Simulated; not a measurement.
# Cost against result

Saddle point of CH$_{7}$GeNO, closed shell (CH₇GeNO ([CH3][NH][GeH2][OH]) → CH₅GeN ([CH3][N][GeH2]) + H₂O; bonds formed: O2–H5; bonds broken: Ge1–O2, N3–H5), PBE0-D4/def2-TZVP structure:

```
atom    x (Å)    y (Å)    z (Å)
 Ge1   0.0455   1.1242   0.5208
  O2   1.9713   0.3861   0.2698
  N3  -0.2788  -0.1410  -0.6355
  C4  -1.2497  -1.1913  -0.4377
  H5   1.3618  -0.1928  -0.3623
  H6  -0.2602   1.0581   2.0360
  H7   0.3874   2.5584   0.0742
  H8   2.5894   0.9168  -0.2480
  H9  -2.2229  -0.9495  -0.8860
 H10  -0.9017  -2.0997  -0.9427
 H11  -1.4420  -1.4692   0.6112
```

Barriers are electronic and count from the start structure reached by relaxing down the imaginary mode.

Program: an electronic-structure code. Basis: as named in each row. Cores are frozen in the correlated methods. Filled d shells of the heavier atoms are correlated. The def2 sets are not built for correlating such inner shells, so the correlated values are less sure here. B3LYP uses VWN-RPA correlation. Extrapolation: Hartree–Fock as exp(−7.88 √X), correlation as X^−2.97.

Times are rough, for one single point on 8 threads of a shared host (Arm Neoverse V1).

The estimate by CCSD(T) at an estimated basis limit (MP2 extrapolated from triple and quadruple zeta, plus CCSD(T) − MP2 in triple zeta) is 2.532 eV.

| method | basis | time (s) | barrier (eV) | method less estimate |
| --- | --- | --- | --- | --- |
| HF | STO-3G | under 1 | 3.930 | 1.397 |
| PBE-D4 | STO-3G | under 1 | 1.924 | -0.609 |
| SPW92 | def2-SVP | under 1 | 2.030 | -0.503 |
| PBE-D4 | def2-SVP | under 1 | 2.119 | -0.414 |
| B3LYP-D4 | 6-31G | under 1 | 2.499 | -0.033 |
| PBE0-D4 | def2-SVP | under 1 | 2.396 | -0.137 |
| SPW92 | def2-TZVPP | under 1 | 2.117 | -0.416 |
| PBE-D4 | def2-TZVPP | 1 | 2.204 | -0.328 |
| BLYP-D4 | def2-TZVPP | 1 | 2.247 | -0.286 |
| B3LYP-D4 | def2-TZVPP | 2 | 2.467 | -0.065 |
| BHLYP-D4 | def2-TZVPP | 2 | 2.763 | 0.231 |
| PBE0-D4 | def2-TZVPP | 2 | 2.475 | -0.058 |
| CAM-B3LYP-D4 | def2-TZVPP | 2 | 2.594 | 0.061 |
| r2SCAN-D4 | def2-TZVPP | 3 | 2.424 | -0.109 |
| wB97M-V | def2-SVP | 3 | 2.459 | -0.074 |
| r2SCAN0-D4 | def2-TZVPP | 3 | 2.598 | 0.066 |
| RPA on PBE | def2-TZVPP | 4 | 2.512 | -0.021 |
| B2PLYP | def2-TZVPP | 4 | 2.502 | -0.031 |
| PBE-QIDH | def2-TZVPP | 4 | 2.612 | 0.079 |
| wB97X-V | def2-TZVPP | 4 | 2.644 | 0.111 |
| CCSD(T) | def2-SVP | 6 | 2.516 | -0.016 |
| wB97M-V | def2-TZVPP | 6 | 2.551 | 0.018 |
| B97M-V | def2-TZVPP | 6 | 2.511 | -0.022 |
| MP2 | def2-QZVPP | 15 | 2.498 | -0.035 |
| CCSD(T) | def2-TZVPP | 120 | 2.562 | 0.029 |

All methods are single points on the PBE0-D4 structures.

The T1 diagnostic stays at or below 0.017.

Labels in which every atom is bracketed show which atoms are joined, not bond orders.
